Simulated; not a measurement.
Species: neutral zirconium. Configuration: [Kr] 4d2 5s2. All-electron calculation, scalar-relativistic Kohn-Sham, exchange-only B88, spin-unpolarised, spherical densities, finite nucleus; Fermi nuclear charge, rms radius 4.2694 fm. Program: a radial shooting solver on a logarithmic mesh with Libxc functionals.

Normalised radial functions P(r) = r R(r), r in bohr:

| r | 3p | 5s |
|---|---|---|
| 0.003014 | 0.0078 | 0.0236 |
| 0.00402 | 0.0131 | 0.0298 |
| 0.005405 | 0.0224 | 0.0372 |
| 0.007209 | 0.0374 | 0.0452 |
| 0.009693 | 0.0628 | 0.0536 |
| 0.01303 | 0.1041 | 0.0606 |
| 0.01738 | 0.1668 | 0.0638 |
| 0.02337 | 0.2630 | 0.0599 |
| 0.03117 | 0.3939 | 0.0453 |
| 0.0419 | 0.5640 | 0.0157 |
| 0.05589 | 0.7400 | -0.0265 |
| 0.07514 | 0.8696 | -0.0742 |
| 0.101 | 0.8412 | -0.1050 |
| 0.1347 | 0.5485 | -0.0911 |
| 0.1812 | -0.0655 | -0.0160 |
| 0.2416 | -0.8302 | 0.0920 |
| 0.3249 | -1.4539 | 0.1633 |
| 0.4333 | -1.5880 | 0.1153 |
| 0.5825 | -1.2156 | -0.0565 |
| 0.7832 | -0.6438 | -0.2328 |
| 1.045 | -0.2316 | -0.2503 |
| 1.404 | -0.0486 | -0.0452 |
| 1.873 | -0.0057 | 0.2664 |
| 2.518 | -0.0003 | 0.5138 |
| 3.359 | 0.0000 | 0.5710 |
| 4.516 | 0.0000 | 0.4484 |
| 6.072 | 0.0000 | 0.2523 |
| 8.098 | 0.0000 | 0.1020 |
| 10.89 | 0.0000 | 0.0262 |

3p: eigenvalue -316.52 eV, 1 radial node at r = 0.176 bohr, <r> = 0.462 bohr, 90 % of the charge inside 0.700 bohr. 5s: eigenvalue -3.803 eV, 4 radial nodes at r = 0.0471, 0.190, 0.536, 1.47 bohr, <r> = 3.79 bohr, 90 % of the charge inside 5.69 bohr.

Run time: the run behind this took 0.11 s of wall time on one thread of Arm Neoverse V2. The host was shared with other jobs.
